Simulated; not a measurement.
Ge II, 31 electrons, occupied as [Ar] 3d10 4s2 5p1 (not the ground configuration).

All-electron calculation, Dirac Kohn-Sham, SOGGA, spin-unpolarised, spherical densities, finite nucleus; open shells fill j = l - 1/2 first; Fermi nuclear charge, rms radius 4.0742 fm. Program: a radial shooting solver on a logarithmic mesh with Libxc functionals.

Energy parts (eV):
total: -57049.777
kinetic: 58257.829
electron-nucleus: -137298.651
Hartree: 24096.893
exchange-correlation: -2105.848

Orbitals (lengths in bohr, moments of r in powers of bohr; r(90%) holds 90 % of the orbital's charge):
| orbital | occ. | eigenvalue (eV) | <r> | r(90%) | <r^4> | small-component weight |
|---|---|---|---|---|---|---|
| 1s1/2 | 2 | -10963.40 | 0.04702 | 0.0840 | 0.00002280 | 1.34e-02 |
| 2s1/2 | 2 | -1384.758 | 0.2099 | 0.325 | 0.004701 | 2.59e-03 |
| 2p1/2 | 2 | -1233.722 | 0.1813 | 0.297 | 0.003299 | 2.58e-03 |
| 2p3/2 | 4 | -1201.886 | 0.1849 | 0.302 | 0.003522 | 2.53e-03 |
| 3s1/2 | 2 | -182.8411 | 0.6246 | 0.935 | 0.3274 | 5.94e-04 |
| 3p1/2 | 2 | -133.0445 | 0.6401 | 0.985 | 0.4051 | 5.44e-04 |
| 3p3/2 | 4 | -128.7679 | 0.6508 | 1.00 | 0.4329 | 5.30e-04 |
| 3d3/2 | 4 | -44.3364 | 0.7294 | 1.24 | 1.115 | 4.01e-04 |
| 3d5/2 | 6 | -43.7491 | 0.7345 | 1.25 | 1.148 | 3.97e-04 |
| 4s1/2 | 2 | -24.2475 | 1.951 | 2.89 | 29.79 | 7.83e-05 |
| 4p1/2 | 0 | -15.1149 | 2.353 | 3.55 | 68.51 | 5.48e-05 |
| 4p3/2 | 0 | -14.8168 | 2.387 | 3.60 | 72.53 | 5.35e-05 |
| 5s1/2 | 0 | -6.6167 | 5.254 | 7.49 | 1352 | 1.42e-05 |
| 5p1/2 | 1 | -4.8207 | 6.244 | 8.85 | 2664 | 1.12e-05 |
| 5p3/2 | 0 | -4.7727 | 6.289 | 8.91 | 2740 | 1.11e-05 |

The highest occupied level is 5p1/2 at -4.821 eV. The configuration is held as typed, so some empty levels lie below it. Summed over all electrons, <r^2> = 63.23 bohr^2, which gives a Langevin (diamagnetic) susceptibility term of -50.1 x 10^-6 cm^3/mol. The electron density at the nucleus is 3.167e+04 e/bohr^3.

Cost: the calculation behind this took 0.13 s of wall time on one thread (processor not recorded).
